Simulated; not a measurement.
**Nudged elastic band run: BH$_{7}$InNOSi**

The input (input.yaml):

```yaml
crystal:
  periodic: [false, false, false]
  atoms:
    - { symbol: "N", position_ang: [-2.507449, -0.065184, 1.349157] }
    - { symbol: In, position_ang: [-0.866663, -1.090175, 0.669518] }
    - { symbol: B, position_ang: [1.203425, -0.195866, 0.93514] }
    - { symbol: Si, position_ang: [1.762069, 0.600614, -0.815009] }
    - { symbol: O, position_ang: [0.407286, 0.288812, -1.785809] }
    - { symbol: H, position_ang: [-3.436289, -0.289091, 1.001819] }
    - { symbol: H, position_ang: [-2.465698, 0.91908, 1.599777] }
    - { symbol: H, position_ang: [-1.322147, -2.630218, 0.003945] }
    - { symbol: H, position_ang: [1.869395, -0.198149, 1.939045] }
    - { symbol: H, position_ang: [2.026078, 2.076374, -0.746957] }
    - { symbol: H, position_ang: [2.984683, -0.037789, -1.406276] }
    - { symbol: H, position_ang: [0.422309, 0.566392, -2.71035] }
basis:
  gaussian: { orbitals: def2-SVP }
hamiltonian:
  xc: b3lyp
neb:
  order_check: false
  images: 9
  f_tol: 0.05
  max_iterations: 45
  final_atoms:
    - { symbol: "N", position_ang: [-2.74803404, -0.17440834, 1.33064932] }
    - { symbol: In, position_ang: [-1.06553307, -1.23467777, 0.87568587] }
    - { symbol: B, position_ang: [0.85850999, -0.10379128, 0.46372293] }
    - { symbol: Si, position_ang: [1.34645252, 0.55815058, -1.36736014] }
    - { symbol: O, position_ang: [2.62467001, 1.64334776, -1.46594448] }
    - { symbol: H, position_ang: [-3.61668714, -0.61194542, 1.6248036] }
    - { symbol: H, position_ang: [-2.78355306, 0.8295048, 1.47993369] }
    - { symbol: H, position_ang: [-1.40971387, -2.93814901, 0.84219579] }
    - { symbol: H, position_ang: [1.62454734, 0.00678132, 1.39421215] }
    - { symbol: H, position_ang: [1.62305307, -0.70038036, -2.15013348] }
    - { symbol: H, position_ang: [0.20534303, 1.2534852, -2.02756372] }
    - { symbol: H, position_ang: [3.41794422, 1.41688252, -0.96620153] }
  initial_path:
    images:
      - { positions_ang: [[-2.507449, -0.065184, 1.349157], [-0.866663, -1.090175, 0.669518], [1.203425, -0.195866, 0.93514], [1.762069, 0.600614, -0.815009], [0.407286, 0.288812, -1.785809], [-3.436289, -0.289091, 1.001819], [-2.465698, 0.91908, 1.599777], [-1.322147, -2.630218, 0.003945], [1.869395, -0.198149, 1.939045], [2.026078, 2.076374, -0.746957], [2.984683, -0.037789, -1.406276], [0.422309, 0.566392, -2.71035]] }
      - { positions_ang: [[-2.48312652, -0.16921849, 1.17128563], [-0.85501359, -1.05943451, 0.87085955], [1.19624359, -0.244392, 0.92880775], [1.64778071, 0.5203221, -0.83678921], [0.3532414, 0.5479001, -1.63126535], [-3.17957871, -0.36462352, 0.69162724], [-2.37993156, 0.81383741, 1.42791101], [-1.12856284, -2.46863002, 0.2873557], [1.82310376, -0.1016999, 1.91148677], [2.115988, 1.76286718, -0.87066475], [2.49295619, -0.20330487, -1.47350438], [0.47389858, 0.91117652, -2.44310995]] }
      - { positions_ang: [[-2.45880404, -0.27325297, 0.99341426], [-0.84336419, -1.02869401, 1.0722011], [1.18906218, -0.292918, 0.92247549], [1.53349241, 0.44003021, -0.85856943], [0.29919679, 0.8069882, -1.4767217], [-2.92286843, -0.44015605, 0.38143548], [-2.29416513, 0.70859481, 1.25604501], [-0.93497868, -2.30704205, 0.57076639], [1.77681253, -0.00525079, 1.88392853], [2.20589801, 1.44936035, -0.9943725], [2.00122938, -0.36882075, -1.54073275], [0.52548816, 1.25596105, -2.1758699]] }
      - { positions_ang: [[-2.43448156, -0.37728746, 0.81554289], [-0.83171478, -0.99795352, 1.27354265], [1.18188077, -0.34144401, 0.91614324], [1.41920412, 0.35973831, -0.88034964], [0.24515219, 1.0660763, -1.32217805], [-2.66615814, -0.51568857, 0.07124373], [-2.20839869, 0.60335222, 1.08417902], [-0.74139452, -2.14545407, 0.85417709], [1.73052129, 0.09119831, 1.8563703], [2.29580801, 1.13585353, -1.11808025], [1.50950257, -0.53433662, -1.60796113], [0.57707774, 1.60074557, -1.90862985]] }
      - { positions_ang: [[-2.41015908, -0.48132194, 0.63767152], [-0.82006538, -0.96721303, 1.4748842], [1.17469936, -0.38997001, 0.90981099], [1.30491583, 0.27944641, -0.90212986], [0.19110759, 1.3251644, -1.1676344], [-2.40944786, -0.5912211, -0.23894803], [-2.12263226, 0.49810963, 0.91231303], [-0.54781036, -1.9838661, 1.13758779], [1.68423005, 0.18764742, 1.82881207], [2.38571801, 0.82234671, -1.241788], [1.01777577, -0.6998525, -1.67518951], [0.62866733, 1.9455301, -1.6413898]] }
      - { positions_ang: [[-2.3858366, -0.58535643, 0.45980015], [-0.80841597, -0.93647253, 1.67622575], [1.16751795, -0.43849601, 0.90347873], [1.19062754, 0.19915452, -0.92391007], [0.13706298, 1.5842525, -1.01309075], [-2.15273757, -0.66675362, -0.54913979], [-2.03686582, 0.39286704, 0.74044703], [-0.3542262, -1.82227812, 1.42099848], [1.63793881, 0.28409652, 1.80125384], [2.47562802, 0.50883988, -1.36549575], [0.52604896, -0.86536837, -1.74241788], [0.68025691, 2.29031462, -1.37414975]] }
      - { positions_ang: [[-2.45827609, -0.50316681, 0.63396998], [-0.85983939, -0.99611358, 1.51611778], [1.10571635, -0.37155506, 0.81552757], [1.22179253, 0.27095373, -1.01260008], [0.63458439, 1.59607155, -1.1036615], [-2.44552749, -0.65579198, -0.11435111], [-2.18620327, 0.48019459, 0.88834436], [-0.56532373, -2.0454523, 1.30523794], [1.63526052, 0.22863348, 1.7198455], [2.30511303, 0.26699584, -1.52242329], [0.46190777, -0.44159766, -1.79944705], [1.22779437, 2.1156282, -1.29256011]] }
      - { positions_ang: [[-2.53071558, -0.42097719, 0.80813982], [-0.91126281, -1.05575463, 1.3560098], [1.04391476, -0.30461412, 0.72757641], [1.25295753, 0.34275294, -1.1012901], [1.13210579, 1.6078906, -1.19423224], [-2.7383174, -0.64483034, 0.32043757], [-2.33554072, 0.56752214, 1.0362417], [-0.77642126, -2.26862648, 1.1894774], [1.63258223, 0.17317044, 1.63843716], [2.13459804, 0.02515179, -1.67935084], [0.39776658, -0.01782694, -1.85647622], [1.77533183, 1.94094178, -1.21097046]] }
      - { positions_ang: [[-2.60315506, -0.33878757, 0.98230965], [-0.96268623, -1.11539567, 1.19590182], [0.98211317, -0.23767317, 0.63962525], [1.28412252, 0.41455216, -1.18998011], [1.6296272, 1.61970966, -1.28480299], [-3.03110731, -0.6338687, 0.75522624], [-2.48487816, 0.65484969, 1.18413903], [-0.9875188, -2.49180065, 1.07371686], [1.62990393, 0.1177074, 1.55702883], [1.96408305, -0.21669226, -1.83627838], [0.3336254, 0.40594377, -1.91350538], [2.32286929, 1.76625536, -1.12938082]] }
      - { positions_ang: [[-2.67559455, -0.25659795, 1.15647948], [-1.01410965, -1.17503672, 1.03579385], [0.92031158, -0.17073223, 0.55167409], [1.31528752, 0.48635137, -1.27867013], [2.1271486, 1.63152871, -1.37537373], [-3.32389722, -0.62290706, 1.19001492], [-2.63421561, 0.74217724, 1.33203636], [-1.19861633, -2.71497483, 0.95795633], [1.62722564, 0.06224436, 1.47562049], [1.79356806, -0.45853631, -1.99320593], [0.26948421, 0.82971448, -1.97053455], [2.87040675, 1.59156894, -1.04779118]] }
      - { positions_ang: [[-2.74803404, -0.17440834, 1.33064932], [-1.06553307, -1.23467777, 0.87568587], [0.85850999, -0.10379128, 0.46372293], [1.34645252, 0.55815058, -1.36736014], [2.62467001, 1.64334776, -1.46594448], [-3.61668714, -0.61194542, 1.6248036], [-2.78355306, 0.8295048, 1.47993369], [-1.40971387, -2.93814901, 0.84219579], [1.62454734, 0.00678132, 1.39421215], [1.62305307, -0.70038036, -2.15013348], [0.20534303, 1.2534852, -2.02756372], [3.41794422, 1.41688252, -0.96620153]] }
```

Launched with:

```bash
$ dft run input.yaml --threads 2 --pin off --max-ram 3072MiB --backend cpu --events-out ev --progress --plain --runs-dir out
```

Output, in part (warnings, iteration lines, the closing report on the highest movable image, with atoms numbered from 0):

```
NEB end point (image 0): max|allowed force component| = 2.371e-2 eV/Å (the criterion of neb.relax_end_points is 1.000e-2)
NEB end point (image 10): max|allowed force component| = 1.119e-2 eV/Å (the criterion of neb.relax_end_points is 1.000e-2)
NEB iter   1: max|band force component| = 8.899e1 eV/Å  barrier→ = 32.0634 eV  barrier← = 31.9655 eV  Δτ_max = 0.2000 Å  (358 SCF iters)
NEB iter   2: max|band force component| = 3.161e1 eV/Å  barrier→ = 12.2697 eV  barrier← = 12.1718 eV  Δτ_max = 0.2000 Å  (313 SCF iters)
NEB iter   3: max|band force component| = 1.472e1 eV/Å  barrier→ = 4.5193 eV  barrier← = 4.4214 eV  Δτ_max = 0.2000 Å  (288 SCF iters)
NEB iter   4: max|band force component| = 6.219e0 eV/Å  barrier→ = 1.4125 eV  barrier← = 1.3147 eV  Δτ_max = 0.2000 Å  (282 SCF iters)
NEB iter   5: max|band force component| = 3.038e0 eV/Å  barrier→ = 0.8178 eV  barrier← = 0.7199 eV  Δτ_max = 0.2000 Å  (276 SCF iters)
NEB iter   6: max|band force component| = 1.620e0 eV/Å  barrier→ = 0.5935 eV  barrier← = 0.4956 eV  Δτ_max = 0.2000 Å  (273 SCF iters)
NEB iter   7: max|band force component| = 6.761e-1 eV/Å  barrier→ = 0.4487 eV  barrier← = 0.3508 eV  Δτ_max = 0.2000 Å  (279 SCF iters)
NEB iter   8: max|band force component| = 2.059e0 eV/Å  barrier→ = 0.4495 eV  barrier← = 0.3517 eV  Δτ_max = 0.1009 Å  (270 SCF iters)
NEB iter   9: max|band force component| = 4.582e-1 eV/Å  barrier→ = 0.3208 eV  barrier← = 0.2230 eV  CI = image 5  Δτ_max = 0.1996 Å  (272 SCF iters)
NEB iter  10: max|band force component| = 2.754e-1 eV/Å  barrier→ = 0.2817 eV  barrier← = 0.1839 eV  CI = image 5  Δτ_max = 0.1999 Å  (271 SCF iters)
NEB iter  11: max|band force component| = 3.956e-1 eV/Å  barrier→ = 0.2484 eV  barrier← = 0.1505 eV  CI = image 5  Δτ_max = 0.1007 Å  (266 SCF iters)
NEB iter  12: max|band force component| = 5.824e-1 eV/Å  barrier→ = 0.2353 eV  barrier← = 0.1374 eV  CI = image 5  Δτ_max = 0.0501 Å  (264 SCF iters)
NEB iter  13: max|band force component| = 2.981e-1 eV/Å  barrier→ = 0.2290 eV  barrier← = 0.1311 eV  CI = image 5  Δτ_max = 0.0988 Å  (259 SCF iters)
NEB iter  14: max|band force component| = 1.216e-1 eV/Å  barrier→ = 0.2219 eV  barrier← = 0.1240 eV  CI = image 5  Δτ_max = 0.1139 Å  (263 SCF iters)
NEB iter  15: max|band force component| = 9.258e-2 eV/Å  barrier→ = 0.2207 eV  barrier← = 0.1228 eV  CI = image 5  Δτ_max = 0.0555 Å  (260 SCF iters)
NEB iter  16: max|band force component| = 1.001e-1 eV/Å  barrier→ = 0.2196 eV  barrier← = 0.1218 eV  CI = image 5  Δτ_max = 0.0278 Å  (252 SCF iters)
NEB iter  17: max|band force component| = 5.460e-2 eV/Å  barrier→ = 0.2193 eV  barrier← = 0.1214 eV  CI = image 5  Δτ_max = 0.0278 Å  (259 SCF iters)
NEB iter  18: max|band force component| = 4.011e-2 eV/Å  barrier→ = 0.2187 eV  barrier← = 0.1208 eV  CI = image 5  Δτ_max = 0.0279 Å  (251 SCF iters)
NEB iter  19: max|band force component| = 7.066e-2 eV/Å  barrier→ = 0.2181 eV  barrier← = 0.1203 eV  CI = image 5  Δτ_max = 0.0278 Å  (30 SCF iters)
NEB iter  20: max|band force component| = 3.716e-2 eV/Å  barrier→ = 0.2179 eV  barrier← = 0.1200 eV  CI = image 5  Δτ_max = 0.0000 Å  (512 SCF iters)
Total energy: -17374.84521900 eV, -638.5137847050 hartree
Atom 0 at    -2.511470    -0.406871     0.669687 Å, force    -0.018469     0.011686    -0.006950 eV/Å
Atom 1 at    -0.742697    -1.290913     1.165935 Å, force     0.012447    -0.001812     0.010339 eV/Å
Atom 2 at     1.157934    -0.112708     0.781136 Å, force    -0.008113    -0.007265     0.002852 eV/Å
Atom 3 at     1.682985     0.407447    -1.102551 Å, force    -0.011445     0.000646    -0.015794 eV/Å
Atom 4 at     0.494617     1.504367    -1.596285 Å, force     0.022082     0.000838     0.022825 eV/Å
Atom 5 at    -3.424871    -0.796022     0.884023 Å, force     0.002747    -0.003004     0.003448 eV/Å
Atom 6 at    -2.598412     0.525807     0.277205 Å, force     0.005895    -0.006147     0.001159 eV/Å
Atom 7 at    -1.009623    -2.886334     1.804449 Å, force     0.000014     0.001414    -0.002580 eV/Å
Atom 8 at     1.765209     0.302965     1.741013 Å, force    -0.001608    -0.001612    -0.001345 eV/Å
Atom 9 at     3.039957     1.030189    -1.248268 Å, force     0.003084     0.002864     0.000727 eV/Å
Atom 10 at     1.609618    -0.746940    -2.044466 Å, force     0.002815     0.002332     0.000734 eV/Å
Atom 11 at     0.613752     2.413813    -1.297878 Å, force    -0.009448     0.000060    -0.015416 eV/Å
Dipole moment:     0.131893     0.357740     0.162136 e Å
```

The forces met the threshold. The band force fell under the threshold earlier too, but the program's further tests of the path sent the band on. A vibrational analysis at the climbing image gives one clearly imaginary mode, 79i cm⁻¹, and a faint second one (25i cm⁻¹) that may be numerical noise or a soft torsion: probably a first-order saddle point.

Final band (atoms are numbered from 1 in the order of the input):

```tsv
image	path coordinate (Å)	energy (eV)	dihedral In2–B3–Si4–H10 (°)
0	0.00	0.000	120
1	1.06	0.023	131
2	2.11	0.061	142
3	3.17	0.098	155
4	4.23	0.157	174
5	5.28	0.218	-173
6	6.21	0.203	-153
7	7.14	0.177	-130
8	8.07	0.141	-107
9	9.01	0.108	-86
10	9.94	0.098	-69
```

Run time: 6.8 min on 2 threads of Intel(R) Xeon(R) 6975P-C (Granite Rapids) (shared host), peak memory 0.35 GiB.
